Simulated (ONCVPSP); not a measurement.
## PBE ONCV dataset for lutetium, scalar-relativistic all-electron reference.

ONCVPSP 4.0.1 input, shortened (lines: element, Z, core and valence counts, functional; n l f; lmax; l rc ep ncon nbas qcut; lloc lpopt rc5 dvloc0; l nproj debl; icmod fcfact rcfact), PBE, scalar-relativistic:

```
  Lu 71.00    8    6        4      upf
    1    0    2.00
    2    0    2.00
    2    1    6.00
    3    0    2.00
    3    1    6.00
    3    2   10.00
    4    0    2.00
    4    1    6.00
    4    2   10.00
    4    3   13.50
    5    0    2.00
    5    1    6.00
    5    2    1.50
    6    0    2.00
    3
    0    2.25    0.00    5    8    6.80
    1    1.65    0.00    4    9    6.50
    2    0.90    0.00    5    9   15.90
    3    0.75    0.00    4    8   24.00
    4    5    0.60   -1.00
    0    2    2.80
    1    2    2.30
    2    2    2.40
    3    2    3.90
    1    0.45    0.00
```

All-electron outer shells of the reference configuration (PBE, scalar-relativistic, ld1.x):

```tsv
shell	level (eV)	outermost node (bohr)	outermost maximum (bohr)
4p	-362.29	0.25	0.47
4d	-195.90	0.23	0.48
5s	-63.14	0.57	1.04
5p	-33.30	0.61	1.19
4f	-13.13	–	0.47
6s	-4.86	1.40	3.00
5d	-2.28	0.68	1.75
```

Task: Does the generator finish with these settings?

Result: Yes, a potential is produced and its reference levels are reproduced.

Task: Estimate the cutoffs (Ha) at which the residual kinetic energy of the hardest occupied pseudo-wave falls to 1 and 0.1 mHa per electron.

Result: 234 Ha and 257 Ha.

Task: Does the potential have ghost states?

Result: Ghosts flagged at negative energy: s at -835.5 eV, p at -324.7 eV; GHOST(+) flagged for s at 115.0 eV. A true bound ghost makes a file unfit for plane-wave use.

Task: Which valence shell sets the plane-wave cutoff?

Result: 4f: 234 Ha for 1 mHa per electron, against 117 Ha for 4d.

Task: Tests: 4d10 4f14 5s2 5p6 5d1 6s2; 4d10 4f14 5s2 5p6 5d1 6s1; 4d10 4f14 5s2 5p6 5d1 6s0; 4d10 4f14 5s2 5p6 5d1 6s0 6p2. Which has the largest error in its energy relative to the reference configuration, and how large is it?

Result: 4d10 4f14 5s2 5p6 5d1 6s2, with -17 meV (all-electron minus pseudo) on -4.70 eV.

Timing: the ONCVPSP run behind this took 12 s of wall time on one thread (processor not recorded).
